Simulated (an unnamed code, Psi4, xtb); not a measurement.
# C3H2F4 (2,3,3,3-tetrafluoropropene): methods side by side

The species is C3H2F4 (9 atoms), meant as a singlet with charge 0. As SMILES, `C=C(F)C(F)(F)F`. The shape is that of a PBE0-D4/def2-TZVP optimisation.

Each level gives the HOMO–LUMO gap (eV). The values are calculated.

```json
{"level": "GFN0-xTB", "kind": "semi-empirical", "program": "xtb", "value (eV)": "4.62"}
{"level": "HF/def2-SVP", "kind": "Hartree–Fock", "program": "unnamed code", "value (eV)": "15.00", "CPU time": "4.2 s"}
{"level": "SVWN5/def2-SVP", "kind": "LDA", "program": "unnamed code", "value (eV)": "5.51", "CPU time": "5.3 s"}
{"level": "BLYP/def2-SVP", "kind": "GGA", "program": "unnamed code", "value (eV)": "5.56", "CPU time": "7.8 s"}
{"level": "r2SCAN/def2-SVP", "kind": "meta-GGA", "program": "unnamed code", "value (eV)": "6.05", "CPU time": "15 s"}
{"level": "TPSSh-D3(BJ)/def2-SVP (density fitting)", "kind": "hybrid meta-GGA", "program": "Psi4", "value (eV)": "6.72"}
{"level": "wB97M-V/def2-SVP", "kind": "range-separated hybrid", "program": "unnamed code", "value (eV)": "12.52", "CPU time": "92 s"}
{"level": "wB97X/def2-SVP", "kind": "range-separated hybrid", "program": "unnamed code", "value (eV)": "12.67", "CPU time": "34 s"}
{"level": "B2PLYP/def2-SVP", "kind": "double hybrid", "program": "unnamed code", "value (eV)": "10.58", "CPU time": "16 s"}
```

The values span 4.62 to 15.00 eV. Orbital gaps aren't excitation energies, and those of double hybrids come from the SCF part alone; they tend to grow with the share of exact exchange. CPU times are rough (shared hosts, several kinds of processor): they show what a rung costs within a factor of a few.

Hardware used for the timed runs behind this: one thread of Arm Neoverse V2 or Intel Xeon 6975P-C (Granite Rapids). The machines were shared with other jobs. The unnamed code was a development build.
